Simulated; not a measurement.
Se V, configuration [Ne] 3s2 3p4 3d10 4s2 4p2 (not the ground configuration).

Method: Dirac Kohn-Sham, PBE, spin-unpolarised, spherical densities, finite nucleus; open shells fill j = l - 1/2 first; Fermi nuclear charge, rms radius 4.14 fm; computed with a radial shooting solver on a logarithmic mesh with Libxc functionals.

Energy parts (hartree):
part                       energy
total                 -2414.18884
kinetic                2472.67106
electron-nucleus      -5747.11481
Hartree                 944.94876
exchange-correlation    -84.69384

Orbitals (lengths in bohr, moments of r in powers of bohr; r(max) is where P^2 peaks):
1s1/2: occ. 2; eigenvalue (hartree) -462.9220; <1/r> 34.57; r(max) 0.02879
2s1/2: occ. 2; eigenvalue (hartree) -62.26340; <1/r> 7.692; r(max) 0.1644
2p1/2: occ. 2; eigenvalue (hartree) -56.22719; <1/r> 7.659; r(max) 0.1294
2p3/2: occ. 4; eigenvalue (hartree) -54.68711; <1/r> 7.422; r(max) 0.1326
3s1/2: occ. 2; eigenvalue (hartree) -10.76339; <1/r> 2.545; r(max) 0.4985
3p1/2: occ. 2; eigenvalue (hartree) -8.67783; <1/r> 2.435; r(max) 0.4895
3p3/2: occ. 2; eigenvalue (hartree) -8.45057; <1/r> 2.380; r(max) 0.4977
3d3/2: occ. 4; eigenvalue (hartree) -4.83904; <1/r> 2.145; r(max) 0.4402
3d5/2: occ. 6; eigenvalue (hartree) -4.80225; <1/r> 2.131; r(max) 0.4426
4s1/2: occ. 2; eigenvalue (hartree) -2.56358; <1/r> 0.9022; r(max) 1.345
4p1/2: occ. 2; eigenvalue (hartree) -2.02994; <1/r> 0.8094; r(max) 1.463
4p3/2: occ. 0; eigenvalue (hartree) -1.99935; <1/r> 0.7970; r(max) 1.484

The highest occupied level is 4p1/2 at -55.238 eV. Summed over all electrons, <r^2> = 17.89 bohr^2, which gives a Langevin (diamagnetic) susceptibility term of -14.2 x 10^-6 cm^3/mol. The density falls to 0.001 e/bohr^3 at r = 3.12 bohr. The electron density at the nucleus is 3.983e+04 e/bohr^3.

Time and hardware: the run behind this took 0.13 s of wall time on one thread (processor not recorded).
